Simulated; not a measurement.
Cm III, configuration [Hg] 5f9 6p5 (not the ground configuration). Method: Dirac Kohn-Sham, PBEsol, spin-unpolarised, spherical densities, point nucleus; open shells fill j = l - 1/2 first; computed with a radial shooting solver on a logarithmic mesh with Libxc functionals.

X-ray form factor f0, the Fourier transform of the density (f0(0) = 94):

sin(theta)/lambda (1/angstrom),f0 (electrons)
0.05,92.998
0.1,90.216
0.15,86.200
0.2,81.570
0.25,76.828
0.3,72.290
0.4,64.310
0.5,57.783
0.6,52.371
0.8,43.842
1,37.420
1.25,31.204
1.5,26.193
2,18.988

Timing: the calculation behind this took 0.23 s of wall time on one thread (processor not recorded).
